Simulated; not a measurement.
Reaction (formal exchange of groups at the Si–C bond): `[AlH2][O]C[SiH2][SiH3]` + CH₃SH → `[SiH3][SiH2]CS` + `C[O][AlH2]`

Isolated molecules relaxed with PBE0-D4/def2-TZVP; ΔE leaves out vibrations. CBS: MP2 limit from def2 TZ/QZ plus the TZ coupled-cluster correction, frozen cores. This one scheme is used for every species. One conformer a species, not always the lowest.

| species | CCSD(T)/def2-TZVPP energy (Eh) |
| --- | --- |
| `[AlH2][O]C[SiH2][SiH3]` | -938.69263 |
| CH₃SH | -438.16519 |
| `[SiH3][SiH2]CS` | -1018.67224 |
| `C[O][AlH2]` | -358.19006 |

Q: Work out ΔE.

A: ΔE = (-1018.67224) + (-358.19006) − (-938.69263) − (-438.16519) = -0.00448 Eh = -0.12 eV. CCSD(T)/CBS gives -0.13 eV.

Largest T1 diagnostic among the species: 0.014.

Wall times of runs on species here: CCSD(T)/def2-TZVPP single point (4 runs), 1.4 s to 17 min each. They ran on 4 threads of various Arm Neoverse and Intel Xeon processors. Shared hosts; development build.
